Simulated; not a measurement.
Ideal-gas functions of C$_{2}$H$_{3}$AlFNO (`[CH3][Al]([F])[N]=C=O`) at 500 K and 1 bar, from a frequency run at PBE0-D4/def2-TZVP.

Molar mass 103.03 g/mol, point group Cs (symmetry number 1), electronic degeneracy 1, moments of inertia 86.783, 360.17, 443.848 u Å². Harmonic wavenumbers (cm⁻¹, unscaled): 18, 36, 69, 173, 234, 241, 502, 645, 657, 672, 674, 733, 875, 1230, 1440, 1443, 1507, 2402, 3049, 3124, 3148.

Use S(trans) = R[1.5 ln M + 2.5 ln T − 1.1517]; rotational temperatures θ = 24.2544 K / I; S(rot) = R[ln(√π/σ · √(T³/θAθBθC)) + 1.5]; for each mode x = 1.438777 ν̃/T, S = R[x/(eˣ − 1) − ln(1 − e⁻ˣ)] and H = RT x/(eˣ − 1); 1 cm⁻¹ = 0.0119627 kJ/mol; R = 8.31446 J/(mol·K).

**Question.** By hand: the entropy, in J/(mol·K).

**Answer.** Translation 177.4. Rotation: θ = 0.2795, 0.0673, 0.0546 K, giving 123.3. Vibration, mode by mode: 32.93, 27.17, 21.77, 14.20, 11.76, 11.52, 5.94, 4.27, 4.16, 4.02, 4.00, 3.50, 2.54, 1.12, 0.69, 0.68, 0.59, 0.07, 0.01, 0.01, 0.01, in all 151.0. Electronic 0.0. Sum 451.7 J/(mol·K).

**Question.** By hand: H − E and G − E in kJ/mol, counted from the electronic energy.

**Answer.** Zero-point energy ½ × 22872 × 0.0119627 = 136.8; thermal vibration 31.6; translation, rotation and pV give 4 RT = 16.6. H − E = 185.0 kJ/mol, and G − E = 185.0 − 500 × 451.7/1000 = -40.8 kJ/mol.

Vibration gives 33 % of the entropy, 81.9 J/(mol·K) of it from the modes under 150 cm⁻¹: soft modes count most, and the harmonic formula is weakest for them. The sum counts one conformer and one mirror image; others add a mixing term.

Wall times of runs on this molecule (9 atoms): PBE0-D4/def2-TZVP relaxation, 17 s; PBE0-D4/def2-TZVP vibrational analysis, 68 s. They ran on 4 threads of Intel Xeon Platinum 8581C. The hosts were shared, so the times are rough. The program was a development build.
